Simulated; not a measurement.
# Calibrating PBE-D4/def2-TZVPP on molecular compounds of Ga

The vertical ionisation energy (cation less neutral) in eV of 8 molecular compounds of Ga: x at PBE-D4/def2-TZVPP, y at CCSD(T)/def2-TZVPP. Shapes, held fixed at every level: PBE0-D4/def2-TZVP. Flexible molecules stand in one conformer, not always the lowest. Programs: an electronic-structure code.

| molecule | x (eV) | y (eV) |
| --- | --- | --- |
| C2H6Br2GaN (SMILES C[N](C)[Ga]([Br])[Br]) | 8.41 | 8.73 |
| C5H12ClGaO (SMILES C[CH2][Ga]([Cl])[O]C(C)C) | 9.03 | 10.03 |
| GaSiNH5ClO (SMILES [NH2][Ga]([Cl])[O][SiH3]) | 9.45 | 10.27 |
| CH5GaO2 (SMILES C[O][GaH][OH]) | 9.68 | ? |
| GaSiH4BrO2 (SMILES [OH][Ga]([Br])[O][SiH3]) | 9.99 | 11.21 |
| GaHCl2 (SMILES [Cl][GaH][Cl]) | 10.86 | 11.66 |
| GaH(CN)Cl | 11.06 | 11.92 |
| GaHClF (SMILES [F][GaH][Cl]) | 11.46 | 11.99 |

Problem. Fit y = c + s·x to the known rows and predict y for CH5GaO2.

Solution. 
1. Means of the 7 rows: x = 10.0371, y = 10.830.
2. Σ(Δx)² = 7.7567, Σ(Δx·Δy) = 7.982, so the slope is 7.982/7.7567 = 1.029.
3. Intercept: 10.830 − (1.029) × 10.0371 = 0.502. The largest residual of the fit is 0.43.
4. CH5GaO2: 0.502 + 1.029 × 9.68 = 10.46 eV.

CCSD(T)/def2-TZVPP gives 10.28 eV, so the prediction is off by +0.18 eV, within the largest residual. Uncorrected, PBE-D4/def2-TZVPP misses CH5GaO2 by -0.60 eV, and the other rows by 0.79 on average. The line removes about 70 % of this miss. Left out in turn, the other rows are missed by 0.33 eV on average. Cations run unrestricted. Relativity is left out for Br, Ga. Outer-core shells of Br, Ga are correlated, in sets that cover them unevenly.

Wall times with 4 to 20 atoms in the input: PBE-D4/def2-TZVPP single point (8 runs), 1.5 to 5.5 s each on 2 to 4 threads, plus one NVIDIA H100 GPU for 2 of the runs; CCSD(T)/def2-TZVPP single point (8 runs), 3.1 to 51 s each on 2 to 4 threads, plus one NVIDIA H100 GPU for 6 of the runs. They ran on 2 to 4 threads of AMD EPYC 7R13 (where recorded), plus one NVIDIA H100 GPU for 8 of the runs. Each time covers all that its run computed. Some hosts and some GPUs were shared, so the times are rough. The program was a development build.
